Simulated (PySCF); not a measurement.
Isomers of C3H8Ge. Level of theory: PBE0-D3(BJ)/def2-SVP geometry optimisation, gas phase (PySCF). Energies are electronic, without zero-point or thermal terms, for one conformer each. No frequencies were run at this level. Point groups hold within 0.08 Å.

**Question.** Order them by energy at this level, lowest first, and give relative energies in kcal/mol.
A. `[GeH3][CH]1CC1`
B. `[CH2:1]=[CH:2][CH2:3][GeH3:4]` with C1–C2–C3–Ge4 -107°
C. `[CH2]1[GeH2][CH2]C1`

**Answer.** C (0.0), B (5.2), A (7.3).

As drawn, the lowest has a four-membered ring, which the highest lacks; the highest has a three-membered ring, which the lowest lacks. Neighbours under 2.5 kcal/mol apart (C=C[CH2][GeH3] and [GeH3][CH]1CC1) can change places with a better method, another conformer or zero-point energy.

```tsv
SMILES	E (Eh)	E rel (kcal/mol)	dipole (D)	point group	A, B, C (MHz)
C1[CH2][GeH2][CH2]1	-2195.35829	0.0	0.34	Cs	8744, 4183, 3165
C=C[CH2][GeH3]	-2195.34999	5.2	0.47	C1	14784, 1943, 1874
[GeH3][CH]1CC1	-2195.34666	7.3	0.81	Cs	13845, 2423, 2317
```

**Question.** How do the relative energies change in single points at PBE/pcSseg-2 (no added dispersion term) on the same geometries?

**Answer.** 
```json
{"SMILES": "C1[CH2][GeH2][CH2]1", "PBE0-D3(BJ)/def2-SVP (kcal/mol)": "0.0", "PBE/pcSseg-2 (kcal/mol)": "0.0", "shift": "0.0"}
{"SMILES": "C=C[CH2][GeH3]", "PBE0-D3(BJ)/def2-SVP (kcal/mol)": "5.2", "PBE/pcSseg-2 (kcal/mol)": "2.9", "shift": "-2.3"}
{"SMILES": "[GeH3][CH]1CC1", "PBE0-D3(BJ)/def2-SVP (kcal/mol)": "7.3", "PBE/pcSseg-2 (kcal/mol)": "8.3", "shift": "+1.0"}
```

Each column counts from its own lowest isomer. The order is unchanged; the largest shift is 2.3 kcal/mol.

Wall time of the runs with 12 atoms in the input: PBE0-D3(BJ)/def2-SVP geometry optimisation (3 runs), 19 to 38 s each; PBE/pcSseg-2 NMR shielding (3 runs), 36 to 53 s each. They ran on one thread of Arm Neoverse V1 or Arm Neoverse V2 (where recorded). Each time covers all that its run computed. Some hosts were shared with other jobs.
